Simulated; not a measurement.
`C#CC[SiH2]F` + H₂ → `C#CC[SiH3]` + H–F at 400 K and 1 bar (hydrogenolysis of the Si–F bond).

Calculated with an electronic-structure code (gas phase, PBE0-D4/def2-TZVP geometries, no zero-point term in ΔE). CCSD(T)/CBS is the MP2 limit (def2-TZVPP, def2-QZVPP) plus CCSD(T) − MP2 in def2-TZVPP, frozen cores. This one scheme is used for every species. One conformer a species, not always the lowest.

```csv
species,CCSD(T)/CBS energy (Eh),H − E (kJ/mol),S (J/(mol·K))
`C#CC[SiH2]F`,-506.03864,205.6,365.8
H₂,-1.17544,38.0,139.0
`C#CC[SiH3]`,-406.77430,215.2,341.9
H–F,-100.39570,36.5,182.2
```

H − E and S are ideal-gas, rigid-rotor, harmonic terms from PBE0-D4/def2-TZVP, for one conformer and one mirror image of each species. For small species the MP2-based limit differs from directly extrapolated CCSD(T) by up to some mEh (0.8 for H₂); such offsets cancel only in part. 1 Eh = 2625.50 kJ/mol, R = 8.31446 J/(mol·K).

Problem. By hand: ΔE, ΔH, ΔS and ΔG.

Solution. ΔE = (-406.77430) + (-100.39570) − (-506.03864) − (-1.17544) = 0.04408 Eh = 115.7 kJ/mol. Δ(H − E) = 215.2 + 36.5 − 205.6 − 38.0 = 8.1, so ΔH = 123.8 kJ/mol. ΔS = 341.9 + 182.2 − 365.8 − 139.0 = 19.3 J/(mol·K). ΔG = 123.8 − 400 × (19.3)/1000 = 116.1 kJ/mol.

Problem. By hand: the equilibrium constant, and the temperature at which ΔG would vanish if ΔH and ΔS stayed fixed.

Solution. log₁₀ K = −ΔG/(RT ln 10) = -15.2. ΔG = 0 at ΔH/ΔS = 6415 K, far beyond where these terms or the molecules hold.

ΔH outweighs TΔS. A doubt of 5 kJ/mol in ΔE shifts log₁₀ K by 0.7 here. Other conformers and mirror images would add mixing entropy, several J/(mol·K) or more a flexible species. These are equilibria of isolated gas molecules and say nothing of rates. Largest T1 diagnostic: 0.012 (customary marks: 0.02 for closed shells, 0.045 for open ones).

Wall times of runs on species here (2 to 10 atoms): CCSD(T)/def2-QZVPP single point (2 runs), 0.15 to 0.75 s each on 2 threads; PBE0-D4/def2-TZVP relaxation (4 runs), 0.15 to 31 s each on 2 to 4 threads; MP2/def2-QZVPP single point (2 runs), 16 to 18 s each on 2 to 4 threads; PBE0-D4/def2-TZVP vibrational analysis (4 runs), 0.15 s to 1.9 min each on 2 to 4 threads. They ran on AMD EPYC 9R14 or Intel Xeon Platinum 8175M (where recorded). Some hosts were shared with other jobs. The program was a development build.
